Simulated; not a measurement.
Cm LXIV, configuration [Ar] 3d9 4s2 4p3 4f1 (not the ground configuration). All-electron calculation, scalar-relativistic Kohn-Sham, SOGGA, spin-polarised, spherical densities, point nucleus; open shells are filled with parallel spins first (spin-orbit coupling, left out, can overturn this in heavy ions). Program: a radial shooting solver on a logarithmic mesh with Libxc functionals.

Radial electron density D(r) = 4 pi r^2 rho(r):

| r (bohr) | D(r) (e/bohr) | spin D(r) |
|---|---|---|
| 0.0005878 | 14.31 | -0.000416 |
| 0.0006627 | 16.74 | -0.000445 |
| 0.0007413 | 19.33 | -0.000458 |
| 0.0008358 | 22.51 | -0.000447 |
| 0.0009424 | 26.15 | -0.000391 |
| 0.001063 | 30.30 | -0.000266 |
| 0.001188 | 34.67 | -0.0000509 |
| 0.00134 | 39.92 | 0.000337 |
| 0.001511 | 45.79 | 0.000968 |
| 0.001703 | 52.30 | 0.00196 |
| 0.001921 | 59.45 | 0.00349 |
| 0.002148 | 66.66 | 0.00562 |
| 0.002422 | 74.92 | 0.00898 |
| 0.002731 | 83.63 | 0.0139 |
| 0.003079 | 92.63 | 0.0212 |
| 0.003444 | 101.1 | 0.0309 |
| 0.003883 | 110.0 | 0.0457 |
| 0.004378 | 118.5 | 0.0667 |
| 0.004936 | 126.1 | 0.0965 |
| 0.005566 | 132.5 | 0.138 |
| 0.006225 | 136.9 | 0.191 |
| 0.007019 | 139.9 | 0.269 |
| 0.007914 | 140.7 | 0.373 |
| 0.008923 | 139.4 | 0.512 |
| 0.009981 | 136.5 | 0.680 |
| 0.01125 | 132.1 | 0.906 |
| 0.01269 | 127.4 | 1.19 |
| 0.01431 | 123.5 | 1.52 |
| 0.01613 | 121.7 | 1.91 |
| 0.01804 | 123.2 | 2.30 |
| 0.02034 | 128.9 | 2.73 |
| 0.02293 | 138.9 | 3.11 |
| 0.02586 | 152.2 | 3.39 |
| 0.02892 | 165.6 | 3.52 |
| 0.03261 | 178.1 | 3.48 |
| 0.03677 | 185.5 | 3.26 |
| 0.04146 | 185.3 | 2.97 |
| 0.04674 | 176.9 | 2.81 |
| 0.05228 | 163.4 | 3.05 |
| 0.05895 | 147.5 | 4.03 |
| 0.06646 | 135.5 | 5.98 |
| 0.07494 | 132.2 | 8.81 |
| 0.08382 | 137.7 | 11.8 |
| 0.0945 | 149.0 | 14.5 |
| 0.1066 | 158.4 | 15.6 |
| 0.1201 | 157.7 | 14.6 |
| 0.1355 | 143.1 | 12.0 |
| 0.1515 | 119.3 | 9.33 |
| 0.1708 | 90.38 | 8.21 |
| 0.1926 | 66.22 | 10.0 |
| 0.2172 | 50.86 | 14.1 |
| 0.2429 | 42.85 | 18.0 |
| 0.2739 | 36.32 | 19.5 |
| 0.3088 | 28.37 | 17.4 |
| 0.3482 | 18.95 | 12.5 |
| 0.3925 | 10.38 | 7.18 |
| 0.4391 | 4.827 | 3.48 |
| 0.495 | 1.675 | 1.26 |
| 0.5582 | 0.4432 | 0.346 |
| 0.6293 | 0.08704 | 0.0706 |
| 0.7039 | 0.01419 | 0.0119 |
| 0.7936 | 0.001440 | 0.00126 |

D(r) has 3 maxima, at r = 0.00779, 0.0389, 0.113 bohr, and minima at 0.0163, 0.0737 bohr, inside which lie 1.84, 10.84 electrons.

The calculation behind this took 0.27 s on one thread (processor not recorded).
